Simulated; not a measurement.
Series AgX(CO): r2SCAN-D4/def2-TZVPD single points on relaxed structures, gas phase. Core potentials for Ag, no spin–orbit coupling. Binding counts from free atoms in the multiplicity of their measured ground term, without zero-point energy. Names give formal oxidation states. The structures are stationary points that may keep the symmetry of their start. Remarks come from the PBE and PBE0 runs and from stability tests at other levels; not every state was tested. A HOMO above zero means that the electron is unbound at that level and held by the basis, or that self-interaction error raises the level; the energy of removing that electron tells which.

```json
{"species": "Ag(CO)Cl (AgCClO)", "atoms": "4", "state": "singlet", "geometry": "PBE-D4/def2-TZVP", "HOMO (eV)": "-6.90", "LUMO (eV)": "-3.49", "gap (eV)": "3.41", "vertical EA (eV)": "0.62", "binding per atom (eV)": "3.95", "point group (within 0.1 Å)": "C∞v", "remarks": "HOMO above zero (-1 doublet)"}
{"species": "Ag(CO)H (CHAgO)", "atoms": "4", "state": "singlet", "geometry": "PBE0-D4/def2-TZVP", "HOMO (eV)": "-6.04", "LUMO (eV)": "-3.12", "gap (eV)": "2.92", "vertical EA (eV)": "0.27", "binding per atom (eV)": "3.64", "point group (within 0.1 Å)": "C∞v", "remarks": "HOMO above zero (-1 doublet)"}
{"species": "Ag(CO)Br (AgCBrO)", "atoms": "4", "state": "singlet", "geometry": "PBE0-D4/def2-SVP", "HOMO (eV)": "-6.51", "LUMO (eV)": "-3.44", "gap (eV)": "3.07", "vertical EA (eV)": "0.62", "binding per atom (eV)": "3.87", "point group (within 0.1 Å)": "C∞v", "remarks": "HOMO above zero (-1 doublet)"}
{"species": "Ag(CO)Me (C2H3AgO)", "atoms": "7", "state": "singlet", "geometry": "PBE-D4/def2-SVP", "HOMO (eV)": "-5.61", "LUMO (eV)": "-3.08", "gap (eV)": "2.53", "vertical EA (eV)": "0.23", "binding per atom (eV)": "3.92", "point group (within 0.1 Å)": "C3v", "remarks": "HOMO above zero (-1 doublet)"}
{"species": "Ag(CO)(vinyl) (C3H3AgO)", "atoms": "8", "state": "singlet", "geometry": "r2SCAN-D4/def2-SVP", "HOMO (eV)": "-5.71", "LUMO (eV)": "-3.12", "gap (eV)": "2.59", "vertical EA (eV)": "0.43", "binding per atom (eV)": "4.23", "point group (within 0.1 Å)": "Cs", "remarks": "HOMO above zero (-1 doublet)"}
{"species": "Ag(CO)(OMe) (C2H3AgO2)", "atoms": "8", "state": "singlet", "geometry": "B3LYP-D4/def2-SVP", "HOMO (eV)": "-5.35", "LUMO (eV)": "-3.06", "gap (eV)": "2.28", "vertical EA (eV)": "0.34", "binding per atom (eV)": "4.00", "point group (within 0.1 Å)": "–", "remarks": "HOMO above zero (-1 doublet)"}
{"species": "Ag(CO)(SMe) (C2H3AgOS)", "atoms": "8", "state": "singlet", "geometry": "PBE0-D4/def2-SVP", "HOMO (eV)": "-5.08", "LUMO (eV)": "-3.16", "gap (eV)": "1.92", "vertical EA (eV)": "0.57", "binding per atom (eV)": "3.90", "point group (within 0.1 Å)": "Cs", "remarks": "HOMO above zero (-1 doublet)"}
```

Q: Estimate the rows for Ag(CO)F (AgCOF) (singlet, PBE-D4/def2-TZVP geometry); Ag(CO)(CN) (AgC2NO) (singlet, PBE0-D4/def2-SVP geometry); Ag(CO)(SiH3) (CH3AgOSi) (singlet, PBE0-D4/def2-SVP geometry).

A: 
```csv
species,atoms,state,geometry,HOMO (eV),LUMO (eV),gap (eV),vertical EA (eV),binding per atom (eV),point group (within 0.1 Å),remarks
Ag(CO)F (AgCOF),4,singlet,PBE-D4/def2-TZVP,-7.43,-3.39,4.04,0.43,4.07,C∞v,HOMO above zero (-1 doublet)
Ag(CO)(CN) (AgC2NO),5,singlet,PBE0-D4/def2-SVP,-7.34,-3.87,3.47,1.03,4.78,C∞v,HOMO above zero (-1 doublet)
Ag(CO)(SiH3) (CH3AgOSi),7,singlet,PBE0-D4/def2-SVP,-5.83,-3.33,2.50,0.62,3.46,C3v,HOMO above zero (-1 doublet)
```

The gap (eV) runs from 1.92 (Ag(CO)(SMe)) to 4.04 (Ag(CO)F). The vertical EA (eV) runs from 0.23 (Ag(CO)Me) to 1.03 (Ag(CO)(CN)).

Cost: 40 of the runs behind this (inputs of 4 to 8 atoms) needed 0.65 to 49 s of wall time each (median 4.2 s), on 2 to 4 threads of various AMD EPYC, Arm Neoverse and Intel Xeon processors. For example: PBE0-D4/def2-TZVP single point (10 runs, 4 to 8 atoms), 0.65 to 2.7 s each on 2 to 4 threads; PBE-D4/def2-TZVP relaxation (2 runs, 4 atoms), 3.3 to 4.1 s each on 4 threads; r2SCAN-D4/def2-TZVPD single point (20 runs, 4 to 8 atoms), 1.4 to 49 s each on 2 to 4 threads; PBE0-D4/def2-SVP relaxation (4 runs, 4 to 8 atoms), 7 to 36 s each on 2 to 4 threads; B3LYP-D4/def2-SVP relaxation (8 atoms), 26 s on 4 threads; PBE-D4/def2-SVP relaxation (7 atoms), 38 s on 4 threads. Launch command of the longest: `dft run in.yaml --threads 4 --pin off --events-out ev --progress --plain --max-ram 3916MiB`. This isn't a like-for-like benchmark. The hosts were shared, and the program was a development build.
